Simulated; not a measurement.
Results of a calculation; reference values are marked as such.
Problem. These are the eigenvalues of the occupied orbitals of an atom or ion with whole-number occupations (eV). Code: a radial shooting solver on a logarithmic mesh with Libxc functionals. Model: scalar-relativistic Kohn-Sham, BLYP, spin-polarised, spherical densities, finite nucleus; Fermi nuclear charge, rms radius of each element as measured or else 0.836 A^(1/3) + 0.57 fm.

orbital  eigenvalue
1s down   -135510.8
1s up     -135510.8
2s up     -25983.88
2s down   -25983.86
2p up     -21084.34
2p down   -21084.32
3s up     -6701.596
3s down   -6701.087
3p up     -5361.100
3p down   -5360.561
3d up     -4307.034
3d down   -4306.608
4s up     -1778.312
4s down   -1777.984
4p up     -1341.444
4p down   -1341.172
4d up     -940.2323
4d down   -939.9287
4f up     -529.3494
4f down   -528.8635
5s up     -416.1204
5s down   -414.5591
5p up     -277.1285
5p down   -275.1295
5d up     -141.5108
5d down   -139.1799
6s up      -71.2074
6s down    -69.1711
6p up      -38.9388
6p down    -37.5029
5f up      -19.1257
5f down    -16.9366

Which element is it, and in what charge state? The configuration may be excited. Open shells, if any, are filled with parallel spins first.

Solution. Z = 98, californium, charge +2: Cf2+ in [Rn] 5f10. The list shows which subshells hold electrons but not how many an open one holds; the 1s level, -4979.9 hartree, gives Z - s = 99.8 by -(Z - s)^2/2, which with screening and relativity narrows Z to a few neighbours, and the depths of the outer levels then fix element, charge and occupations together.

The run behind this needed 0.46 s of wall time on one thread (processor not recorded).
